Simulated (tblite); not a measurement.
C8H11B.
Atom-mapped SMILES: `[CH:1]#[C:2][C@@H:3]1[CH:4]=[CH:5][C@H:6]1[BH:7][CH2:8][CH3:9]` (hydrogens: H10 on C1; H11 on C3; H12 on C4; H13 on C5; H14 on C6; H15 on B7; H16, H17 on C8; H18, H19, H20 on C9)

Computed with GFN2-xTB (tblite), gas phase: L-BFGS steps from a force-field or distance-geometry start until the largest atomic force falls under 0.01 eV/Å.

Step 2: E = -648.0015 eV
```
atom  x, y, z in Å  |  force x, y, z in eV/Å
C1      4.0388    1.1600    0.0796   -3.081  -1.845   0.141
C2      2.9852    0.5261    0.1260    3.497   1.921   0.182
C3      1.7984   -0.2378    0.2314   -0.839  -0.497  -0.592
C4      1.6268   -1.3167   -0.8345   -0.684   0.827  -0.024
C5      0.5987   -0.7042   -1.4300    1.013   0.029   0.548
C6      0.5528    0.4711   -0.4723    0.265  -0.835  -0.257
B7     -0.7496    0.5602    0.3693   -0.141   0.092   0.037
C8     -1.8961   -0.5213    0.2337    0.037   0.307   0.007
C9     -3.2389    0.2335    0.1882    0.155  -0.164  -0.104
H10     4.9213    1.7079    0.0389    0.262   0.182  -0.075
H11     1.5897   -0.5715    1.2438    0.104  -0.008   0.196
H12     2.1615   -2.2185   -1.0065    0.235  -0.336  -0.012
H13    -0.0106   -0.9458   -2.2667   -0.206  -0.050  -0.358
H14     0.9041    1.4057   -0.8942   -0.145   0.235  -0.190
H15    -0.9497    1.5297    0.9827    0.053   0.112   0.327
H16    -1.7374   -1.1363   -0.6545   -0.275  -0.091   0.113
H17    -1.9698   -1.2014    1.0834    0.297  -0.013   0.047
H18    -3.1356    1.0714    0.8730   -0.445   0.066  -0.109
H19    -4.0576   -0.4020    0.5181   -0.065   0.066  -0.152
H20    -3.4370    0.6006   -0.8221   -0.036   0.000   0.277
```

Step 3: E = -648.0418 eV
```
atom  x, y, z in Å  |  force x, y, z in eV/Å
C1      4.0245    1.1516    0.0803    0.797   0.502  -0.041
C2      3.0056    0.5360    0.1297   -0.729  -0.649   0.326
C3      1.7903   -0.2428    0.2218    0.141   0.188   0.131
C4      1.6098   -1.2987   -0.8373    2.187  -1.732   0.878
C5      0.6207   -0.7064   -1.4159   -1.996   0.834  -1.906
C6      0.5567    0.4592   -0.4763    0.059   0.074   0.013
B7     -0.7517    0.5620    0.3703    0.020   0.054  -0.067
C8     -1.8957   -0.5174    0.2339    0.037   0.147   0.015
C9     -3.2371    0.2316    0.1871    0.057  -0.090   0.016
H10     4.9205    1.7077    0.0381   -0.213  -0.115  -0.038
H11     1.5911   -0.5716    1.2468    0.149   0.051  -0.052
H12     2.1661   -2.2255   -1.0071   -0.261   0.449   0.109
H13    -0.0154   -0.9471   -2.2741    0.372   0.124   0.368
H14     0.9022    1.4088   -0.8965   -0.218  -0.026  -0.099
H15    -0.9490    1.5308    0.9867    0.074   0.092   0.296
H16    -1.7410   -1.1376   -0.6531   -0.250  -0.050   0.129
H17    -1.9660   -1.2015    1.0838    0.291   0.042   0.014
H18    -3.1414    1.0719    0.8712   -0.419   0.051  -0.103
H19    -4.0582   -0.4009    0.5160   -0.062   0.031  -0.145
H20    -3.4374    0.6005   -0.8183   -0.038   0.022   0.156
```

Step 4: E = -648.1070 eV
```
atom  x, y, z in Å  |  force x, y, z in eV/Å
C1      4.0267    1.1532    0.0802    0.224   0.151  -0.011
C2      3.0051    0.5337    0.1327   -0.259  -0.328   0.281
C3      1.7888   -0.2423    0.2209    0.152   0.065   0.087
C4      1.6255   -1.3101   -0.8302   -0.152  -0.023  -0.233
C5      0.6070   -0.6994   -1.4293    0.397  -0.242  -0.195
C6      0.5585    0.4572   -0.4765    0.010   0.072  -0.078
B7     -0.7519    0.5623    0.3697    0.048   0.115  -0.028
C8     -1.8953   -0.5154    0.2340    0.031   0.075   0.032
C9     -3.2361    0.2304    0.1868   -0.006  -0.040   0.064
H10     4.9192    1.7070    0.0377   -0.083  -0.038  -0.041
H11     1.5925   -0.5712    1.2468    0.125   0.060  -0.048
H12     2.1646   -2.2228   -1.0063    0.044  -0.003   0.061
H13    -0.0129   -0.9463   -2.2719    0.033   0.038  -0.064
H14     0.9003    1.4093   -0.8978   -0.216  -0.048  -0.069
H15    -0.9483    1.5319    0.9898    0.085   0.042   0.258
H16    -1.7434   -1.1381   -0.6519   -0.236  -0.044   0.121
H17    -1.9631   -1.2013    1.0842    0.288   0.071  -0.001
H18    -3.1455    1.0726    0.8704   -0.400   0.030  -0.105
H19    -4.0590   -0.4007    0.5147   -0.050   0.019  -0.143
H20    -3.4378    0.6007   -0.8166   -0.036   0.025   0.113
```

Task: Estimate the geometry and energy of step 5. (The exact step hangs on the optimiser's Hessian estimate; all steps are aligned on step 4, rigid shifts and turns removed.)

Result: E = -648.1219 eV, largest force 0.371 eV/Å
```
atom  x, y, z in Å  |  force x, y, z in eV/Å
C1      4.0271    1.1537    0.0801   -0.130  -0.068   0.010
C2      3.0045    0.5302    0.1378    0.161  -0.054   0.220
C3      1.7922   -0.2415    0.2225   -0.069  -0.060  -0.075
C4      1.6256   -1.3125   -0.8326   -0.068   0.091  -0.079
C5      0.6116   -0.7022   -1.4349    0.288  -0.033  -0.043
C6      0.5578    0.4586   -0.4784    0.068  -0.125  -0.097
B7     -0.7513    0.5649    0.3696    0.039   0.078  -0.040
C8     -1.8947   -0.5140    0.2347    0.025   0.097   0.026
C9     -3.2363    0.2297    0.1880   -0.008  -0.039   0.021
H10     4.9177    1.7063    0.0369   -0.014   0.004  -0.040
H11     1.5948   -0.5702    1.2463    0.095   0.032  -0.002
H12     2.1652   -2.2226   -1.0052    0.084  -0.077   0.040
H13    -0.0123   -0.9455   -2.2730    0.017   0.009  -0.120
H14     0.8964    1.4085   -0.8990   -0.170   0.021  -0.102
H15    -0.9468    1.5325    0.9944    0.092   0.027   0.240
H16    -1.7478   -1.1391   -0.6498   -0.211  -0.035   0.100
H17    -1.9579   -1.2000    1.0840    0.273   0.065   0.032
H18    -3.1529    1.0728    0.8681   -0.361   0.072  -0.043
H19    -4.0596   -0.3999    0.5119   -0.081  -0.031  -0.115
H20    -3.4384    0.6011   -0.8140   -0.030   0.026   0.067
```

The energy changes by -0.0150 eV. The first-order estimate −F·Δx gives -0.0186 eV and the mean of the old and new forces, exact on a quadratic surface, -0.0150 eV. The step makes an angle of 25° with the force vector and moves no atom by more than 0.008 Å.

The cost below is that of the whole relaxation. Time: 1.1 s. Hardware: Arm Neoverse V1, one thread, shared host with 32 logical CPUs at a one-minute load of 24.
